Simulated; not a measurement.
Trial structure: GeF3(OH), start shape: square pyramidal with the centre at the apex.

```xyz
6

Ge    -0.4299     0.0000     0.5571
O      1.3219     0.0000    -0.2598
H      2.0650     0.0000     0.3637
F     -0.4299     1.6671    -0.2203
F     -2.0970     0.0000    -0.2203
F     -0.4299    -1.6671    -0.2203
```
Charge 0, spin multiplicity 1.

Does this structure survive relaxation with B3LYP (VWN5)/def2-TZVP, restricted as run, and what comes out?

After 16 energy evaluations the energy has fallen by 496.6 kJ/mol and the intended bonds are there, in a shape that is tetrahedral. The end point (Cs): first-order saddle, 79i cm⁻¹. The lowest imaginary mode moves mainly H3. The symmetry of the start probably held the run here.
Displaced along the imaginary mode, the structure relaxes by a further 0.42 kJ/mol and now the bonds are those of the previous point, in a shape that is tetrahedral (now against before: another conformation, F–Ge–O–H torsions 60/180° against 0/121°). The end point (Cs): minimum.

Final distances Ge1–O2 1.739 Å, Ge1–F4 1.705 Å, Ge1–F5 1.714 Å, Ge1–F6 1.714 Å; angles at Ge1 106, 108, 108, 108, 113, 113°.

Bonds are judged by distance (1.2 times the sum of covalent radii, 1.32 for bridging hydrogen, 1.5 where pieces are held stiffly; atoms across a flat four-ring of two O, N, S or halogen bridges, and doubly bridged s-block atoms, are not joined).
